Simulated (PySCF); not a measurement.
CrF₂O₂, singlet, geometry from GFN2-xTB (such geometries of metal compounds can be far from the true shape).

PySCF was given this input:
```python
from pyscf import gto, scf, dft

mol = gto.M(
    atom='''
Cr    0.05209847   -0.00918190    0.01711959
O     1.23511899   -0.33445517   -0.92728600
O     0.50205912    0.02829272    1.49812372
F    -0.56708148    1.48699299   -0.39379254
F    -1.11600608   -1.19036352   -0.15927100
''',
    basis='def2-sv(p)',
    verbose=4,
)

mf = dft.RKS(mol)
mf.xc = 'blyp'
mf = mf.density_fit(auxbasis='def2-universal-jkfit')
mf.kernel()
```

**Question.** Predict the number of basis functions from DF-BLYP/def2-SV(P) (PySCF).

**Answer.** 80

**Question.** What is the computed Mulliken (on the basis functions themselves) charges in atom order (DF-BLYP/def2-SV(P))?

**Answer.** Cr1 1.08, O2 -0.27, O3 -0.27, F4 -0.27, F5 -0.27

**Question.** Estimate the HOMO energy that DF-BLYP/def2-SV(P) returns for this input.

**Answer.** -8.43 eV
